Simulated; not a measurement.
Polarisabilities and homonuclear dispersion coefficients (atomic units). Method: scalar-relativistic Kohn-Sham, LDA (Slater exchange, VWN5 correlation), spin-polarised, spherical densities, finite nucleus; open shells are filled with parallel spins first (spin-orbit coupling, left out, can overturn this in heavy ions); Fermi nuclear charge, rms radius of each element as measured or else 0.836 A^(1/3) + 0.57 fm; computed with a radial shooting solver on a logarithmic mesh with Libxc functionals. Response by self-consistent Sternheimer equations with the Hartree and adiabatic LDA kernel, the relativistic mass of each level held fixed and spin-orbit coupling left out. For heavy and open-shell atoms this level of theory can miss by tens of per cent. "Uncoupled" leaves out the induced potential. Quadrupole and octupole values are given only where no p, d or f shell is open.

species      configuration  alpha1 (bohr^3)  alpha1, uncoupled  alpha2 (bohr^5)  alpha3 (bohr^7)     C6     C8  recommended alpha1
He                    [He]            1.657              1.807            3.576            18.62  1.864  21.43   1.38375 +/- 2e-05
O3+           [He] 2s2 2p1            1.338              2.223                -                -  1.239      -                   -
Sn       [Kr] 4d10 5s2 5p2            59.33              87.50                -                -  640.9      -            53 +/- 6
Pr+           [Xe] 4f3 6s1            90.96              640.6                -                -  827.6      -                   -
Md2+             [Rn] 5f13            9.224              22.53                -                -  65.99      -                   -
Tl3+        [Xe] 4f14 5d10            5.377              8.716            21.23            80.61  31.64  459.6                   -
S             [Ne] 3s2 3p4            21.25              31.86                -                -  146.6      -        19.4 +/- 0.1
Sb       [Kr] 4d10 5s2 5p3            47.25              71.99                -                -  518.3      -            43 +/- 2
Er2+             [Xe] 4f12            8.369              21.01                -                -  41.24      -                   -

Recommended values: Schwerdtfeger and Nagle, table of static dipole polarisabilities (2023 update), measured or computed.

Run times: 9 timed runs behind this needed 0.59 to 7.6 s of wall time each (median 3.5 s), on one thread (processor not recorded).
